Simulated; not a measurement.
All-electron atom: the radon ion Rn4+ in [Hg] 6p2. All-electron calculation, Dirac Kohn-Sham, exchange-only PBE, spin-unpolarised, spherical densities, finite nucleus; open shells are shared between the two j in proportion to 2j + 1; Fermi nuclear charge, rms radius 5.6915 fm. Program: a radial shooting solver on a logarithmic mesh with Libxc functionals.

Spin-orbit splittings of the eigenvalues, e(l+1/2) - e(l-1/2), with zeta = 2 splitting/(2l+1) and mean radii in bohr:

| shell | occ. | splitting (eV) | zeta (eV) | <r> j=l-1/2 | <r> j=l+1/2 |
|---|---|---|---|---|---|
| 2p | 6 | 2751 | 1834 | 0.05103 | 0.06045 |
| 3p | 6 | 622.1 | 414.7 | 0.1532 | 0.1703 |
| 3d | 10 | 130.3 | 52.11 | 0.1475 | 0.1526 |
| 4p | 6 | 156.4 | 104.3 | 0.3563 | 0.3915 |
| 4d | 10 | 29.14 | 11.66 | 0.3924 | 0.4034 |
| 4f | 14 | 7.044 | 2.013 | 0.4043 | 0.4101 |
| 5p | 6 | 32.79 | 21.86 | 0.8107 | 0.8941 |
| 5d | 10 | 4.492 | 1.797 | 1.048 | 1.081 |
| 5f | 0 | 0.2391 | 0.06833 | 2.135 | 2.169 |
| 6p | 2 | 5.198 | 3.465 | 1.966 | 2.164 |
| 6d | 0 | 0.5636 | 0.2254 | 2.864 | 2.928 |
| 7p | 0 | 1.543 | 1.029 | 3.982 | 4.247 |

The run behind this took 0.17 s on one thread (processor not recorded).
